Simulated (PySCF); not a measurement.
[Ce(NC)2]+ at several levels of theory

Computed with PySCF 2.14.0 (density fitting, no spin-orbit coupling) at the geometry relaxed with r2SCAN:

```xyz
5
[Ce(NC)2]+ (singlet in the valence; each metal's 4f electrons, 1 of them, lie in its core potential, out of spins and levels)
Ce   -1.1644   -0.4074    0.0000
N     0.0559    0.0196    1.8054
C     0.7516    0.2629    2.7543
N     0.0559    0.0196   -1.8054
C     0.7516    0.2629   -2.7543
```

```
 level                                                 basis    state  HOMO (eV)  gap (eV)  charge on Ce1 (e)  population of f-type functions on Ce1 (polarisation alone where 4f lies in the core)  dipole about the centre of mass (D)  largest force component (eV/Å)
r2SCAN     Ce lcecp-1-SVP with ECP47, N def2-SVP, C def2-SVP  singlet     -11.37      3.06               1.67                                                                                  0.05                                 8.35                            0.01
r2SCAN  Ce lcecp-1-TZVP with ECP47, N def2-TZVP, C def2-TZVP  singlet     -11.47      3.25               1.91                                                                                  0.06                                 8.38                            0.70
```

In the lcecp rows the 4f levels are missing from HOMO and gap, and the state counts the valence alone.

Charges are Mulliken's, which hang on the basis. The relaxation used the grid (50, 194), these runs (75, 302) or, all-electron (x2c bases, spin-free X2C Hamiltonian), (99, 590).

**Question.** Order these levels, in the first row's basis, by the HOMO–LUMO gap they give here, smallest first.
A. PBE0
B. TPSSh
C. PBE
D. BLYP

**Answer.** D (2.20 eV), C (2.30 eV), B (3.60 eV), A (4.62 eV).

**Question.** And their other results?

**Answer.** 
```
level    state  HOMO (eV)  gap (eV)  charge on Ce1 (e)  population of f-type functions on Ce1 (polarisation alone where 4f lies in the core)  dipole about the centre of mass (D)  largest force component (eV/Å)
 BLYP  singlet     -10.92      2.20               1.49                                                                                  0.05                                 7.98                            0.72
 PBE0  singlet     -12.56      4.62               1.68                                                                                  0.06                                 8.44                            0.33
TPSSh  singlet     -11.79      3.60               1.67                                                                                  0.05                                 8.34                            0.11
  PBE  singlet     -11.03      2.30               1.53                                                                                  0.06                                 7.98                            0.74
```

In the first row's basis the gap widens with exact exchange: 2.2 to 3.1 eV for BLYP, PBE, r2SCAN (none); 3.6 to 4.6 eV for TPSSh, PBE0 (a fixed share).

No frequency check is given that shows the relaxed geometry to be a minimum. An lcecp potential fixes the number of 4f electrons, so in runs with it no electron can move into or out of that shell.

Timing: 6 timed runs behind this (inputs of 5 atoms) took 3.3 to 16 s of wall time each (median 4.3 s), on 2 threads of Arm Neoverse V1. The hosts were shared with other jobs, which can slow a run.
